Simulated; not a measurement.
Results at the PBE0-D4/def2-TZVP geometry: HOMO energy (PBE/def2-TZVPP) -6.22 eV; LUMO energy (B3LYP/def2-TZVPP) -2.60 eV; size of the dipole moment (PBE/def2-TZVPP) 2.33 D.

Each molecule was computed in one conformer, which needn't be the lowest.

Question: Which molecule gave them?
A. `NBC(N)S`
B. `[CH3][Al]([Cl])[BH]S`
C. `NC[SiH2]O`
D. `[OH][GeH]([F])[SiH2]Cl`

Answer: B. The others give `[OH][GeH]([F])[SiH2]Cl`: -7.08, -1.35, 2.25; `NBC(N)S`: -5.17, -0.18, 3.48; `NC[SiH2]O`: -5.81, 0.16, 2.91.

B3LYP here is the variant with VWN-RPA as its local correlation; programs differ in this.

Wall times of runs on species here: PBE0-D4/def2-TZVP vibrational analysis (3 runs), 2.5 to 4.2 min each. They ran on 2 to 4 threads of Arm Neoverse N1 or Arm Neoverse V2 (where recorded). Some shared hosts; development build.
